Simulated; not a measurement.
An input meant for the cluster CuTe2 (charge 0, doublet).

```yaml
crystal:
  periodic: [false, false, false]
  atoms:
    - {symbol: Cu, position_ang: [-0.877428, -0.597806, -0.828344]}
    - {symbol: Te, position_ang: [-0.377926, -0.026621, 1.514141]}
    - {symbol: Te, position_ang: [1.255364, 0.624427, -0.685797]}
basis:
  gaussian: {orbitals: def2-TZVPP}
magnetization: {spin_polarized: true, initial_magnetization: 1}
hamiltonian: {xc: {name: SVWN5}}
multiplicity: 3
output: {forces: true}
```

```sh
$ dft run in.yaml --threads 2 --pin off --events-out ev --progress --plain --max-ram 4352MiB
```

Shortened log:

```
Error: YAML parse error: error: line 11 column 1: unknown field `multiplicity`, expected one of crystal, accuracy, basis, kpoints, hamiltonian, magnetization, projection, total_charge, correlation, batch, efield, external_charges, scf, relax, neb, saddle, md, ramp, phonons, dielectric, real_time, elastic, magnetic_configurations, gw, evaluate, workflow, output, checkpoint, execution
 9 | magnetization: {spin_polarized: true, initial_magnetization: 1}
10 | hamiltonian: {xc: {name: SVWN5}}
11 | multiplicity: 3
12 | output: {forces: true}
```

Question: What is wrong with this run?

Answer: The input holds a key that doesn't belong there (the spin goes under magnetization). The input was rejected before any iteration.

Cost: the calculation behind this (3 atoms in its input) lasted 0.05 s of wall time on 2 threads of Arm Neoverse V2. The host was shared, so the time is rough. The program was a development build.
